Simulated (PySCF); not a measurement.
Geometries of 3 isomers of C3H8OSiTe, from PBE0-D3(BJ)/def2-SVP geometry optimisation, gas phase, def2 core potentials past Kr in PySCF 2.14.0. One conformer each, no zero-point energy, no frequencies.

Question: Which isomer lies lowest at this level?
A.
```xyz
14
angstrom
O      0.937    1.841    1.727
Si     1.153    0.439    0.852
Te     2.213    1.153   -1.322
C     -0.453   -0.452    0.562
C     -0.773   -1.269   -0.665
C     -1.466    0.032   -0.453
H      0.243    2.425    1.403
H      2.092   -0.374    1.668
H      1.993   -0.336   -2.034
H     -0.878   -0.839    1.497
H     -1.338   -2.192   -0.517
H     -0.028   -1.326   -1.464
H     -2.519    0.022   -0.160
H     -1.181    0.867   -1.102
```
B.
```xyz
14
angstrom
C      3.280    0.293   -0.192
C      1.997   -0.048   -0.313
Te     1.173   -1.905    0.237
C     -0.749   -1.004    0.682
O     -1.261   -0.365   -0.440
Si    -2.569    0.678   -0.396
H      3.635    1.259   -0.566
H      4.025   -0.360    0.273
H      1.265    0.617   -0.784
H     -1.390   -1.835    1.027
H     -0.587   -0.308    1.523
H     -2.718    1.212   -1.774
H     -3.809   -0.046    0.022
H     -2.309    1.785    0.576
```
C.
```xyz
14
angstrom
Si    -2.592    0.448    0.471
O     -1.066    0.189   -0.174
C      0.084    0.581    0.460
C      1.358    0.057   -0.187
C      2.312   -0.099    0.995
Te     0.676   -0.355    2.424
H     -3.555   -0.164   -0.480
H     -2.854    1.912    0.620
H     -2.663   -0.204    1.814
H      0.108    1.670    0.643
H      1.113   -0.931   -0.605
H      1.729    0.692   -1.012
H      3.003   -0.949    0.941
H      2.865    0.817    1.242
```

Answer: A. That is `O[Si@H]([TeH])C1CC1`, 30.0 kcal/mol below the next.

| SMILES | atoms numbered as above | E (Eh) | relative (kcal/mol) | relative (kJ/mol) | dipole (D) |
| --- | --- | --- | --- | --- | --- |
| O[Si@H]([TeH])C1CC1 | [OH:1][Si@H:2]([TeH:3])[CH:4]1[CH2:5][CH2:6]1 | -751.34658 | 0.0 | 0.0 | 2.42 |
| [SiH3]O[C@@H]1CC[Te]1 | [SiH3:1][O:2][C@@H:3]1[CH2:4][CH2:5][Te:6]1 | -751.29876 | 30.0 | 125.5 | 1.22 |
| C=C[Te]CO[SiH3] | [CH2:1]=[CH:2][Te:3][CH2:4][O:5][SiH3:6] | -751.26818 | 49.2 | 205.8 | 1.49 |

As drawn, the lowest has a three-membered ring, an O–H bond and an Si–C bond, which the highest lacks; the highest has a C=C bond outside aromatic rings, which the lowest lacks.

Timing: 3 timed runs behind this (PBE0-D3(BJ)/def2-SVP geometry optimisation; inputs of 14 atoms) took 96 s to 4.1 min of wall time each, on one thread of Arm Neoverse N1 or Arm Neoverse V1. The hosts were shared, so the times are rough.
